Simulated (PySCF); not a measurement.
Species: C₄H₃NO₂S.
InChI=1S/C4H3NO2S/c6-5(7)4-2-1-3-8-4/h1-3H

Theory: PBE0-D3(BJ)/def2-TZVP geometry optimisation, gas phase (PySCF).

Masses are those of the commonest isotopes; rigid-rotor values at the optimised geometry. 

Question: What are A, B and C (MHz)?

Answer: Ia = 130.52, Ib = 329.10, Ic = 459.62 u·Å²; 505379 MHz·u·Å²/I gives A = 3872, B = 1536, C = 1100 MHz.

Question: Classify the top.

Answer: An asymmetric top: κ = (2 × 1536 − 3872 − 1100)/(3872 − 1100) = -0.69.

Question: What does the inertial defect say?

Answer: Planar: Δ = Ic − Ia − Ib = 0.00 u·Å². For a rigid frame Δ = −2 Σ m c², so it vanishes when all atoms lie in the ab plane; here none is more than 0.01 Å from it.

Question: Give the coordinates in the principal-axis frame, origin at the centre of mass.

Answer: The sense of each axis is arbitrary; atoms in the order of the calculation.
| atom | mass (u) | a (Å) | b (Å) | c (Å) |
| --- | --- | --- | --- | --- |
| O1 | 15.995 | 1.975 | 1.093 | 0.005 |
| N2 | 14.003 | 1.559 | -0.050 | 0.000 |
| O3 | 15.995 | 2.244 | -1.051 | -0.005 |
| C4 | 12.000 | 0.139 | -0.223 | 0.001 |
| C5 | 12.000 | -0.533 | -1.412 | 0.003 |
| C6 | 12.000 | -1.926 | -1.205 | 0.002 |
| C7 | 12.000 | -2.253 | 0.125 | -0.001 |
| S8 | 31.972 | -0.890 | 1.140 | -0.002 |
| H9 | 1.008 | -0.030 | -2.368 | 0.005 |
| H10 | 1.008 | -2.658 | -2.001 | 0.004 |
| H11 | 1.008 | -3.242 | 0.559 | -0.003 |

Question: Which types of transition are allowed, and where do some lines up to J = 3 fall?

Answer: The dipole components are |μa| = 4.76 D, |μb| = 0.91 D, |μc| = 0.00 D; the mirror of this Cs structure is the ab plane, so μc vanishes by symmetry and there are no c-type lines. Intensities carry the squares of the components, which stand as 1.00 : 0.04 (a : b). Some lines, for components of 0.1 D or more:

| type | branch | J(Ka,Kc) | MHz | lower level (cm⁻¹) |
| --- | --- | --- | --- | --- |
| a | Q | 2(1,1) ← 2(1,2) | 1308 | 0.327 |
| b | R | 3(1,2) ← 2(2,1) | 1513 | 0.605 |
| a | Q | 3(1,2) ← 3(1,3) | 2612 | 0.568 |
| a | R | 1(0,1) ← 0(0,0) | 2635 | 0.000 |
| b | R | 2(0,2) ← 1(1,1) | 2878 | 0.166 |
| b | Q | 2(1,1) ← 2(0,2) | 3264 | 0.262 |
| b | Q | 3(1,2) ← 3(0,3) | 4097 | 0.518 |
| b | R | 1(1,1) ← 0(0,0) | 4972 | 0.000 |
| a | R | 2(0,2) ← 1(0,1) | 5215 | 0.088 |
| a | R | 2(1,1) ← 1(1,0) | 5706 | 0.180 |
| b | R | 3(0,3) ← 2(1,2) | 5733 | 0.327 |
| b | Q | 3(2,1) ← 3(1,2) | 6664 | 0.655 |
| b | Q | 2(2,0) ← 2(1,1) | 7065 | 0.371 |
| b | R | 2(1,2) ← 1(0,1) | 7171 | 0.088 |
| a | R | 3(0,3) ← 2(0,2) | 7689 | 0.262 |
| a | R | 3(2,2) ← 2(2,1) | 7906 | 0.605 |
| a | R | 3(2,1) ← 2(2,0) | 8122 | 0.606 |
| a | R | 3(1,2) ← 2(1,1) | 8522 | 0.371 |
| b | Q | 3(2,2) ← 3(1,3) | 9004 | 0.568 |
| b | Q | 3(3,0) ← 3(2,1) | 12538 | 0.877 |
| b | R | 2(2,1) ← 1(1,0) | 12716 | 0.180 |
| b | Q | 3(3,1) ← 3(2,2) | 12805 | 0.868 |
| b | R | 2(2,0) ← 1(1,1) | 13207 | 0.166 |
| b | R | 3(3,0) ← 2(2,1) | 20715 | 0.605 |

Question: Estimate the classical rotational partition function at 25 K, 100 K and 500 K.

Answer: Point group Cs, symmetry number σ = 1; q = (√π/σ)·√((kT/h)³/(ABC)), k/h = 20836.6 MHz/K: 8240 at 25 K, 65900 at 100 K, 737000 at 500 K.

PBE0-D3(BJ)/def2-TZVP frequencies: not computed here. Constants of a rigid frame at the computed geometry: no zero-point averaging, no centrifugal distortion. Quadrupole hyperfine structure (14N) is left out.

The values belong to the conformer `[O:1]=[N+:2]([O-:3])[c:4]1[cH:5][cH:6][cH:7][s:8]1`: O1–N2–C4–C5 180°.

Cost: the PBE0-D3(BJ)/def2-TZVP geometry optimisation behind this (11 atoms in its input) needed 5.7 min of wall time on one thread of Arm Neoverse V2, with a peak memory of 1.3 GiB. The host was shared with other jobs.
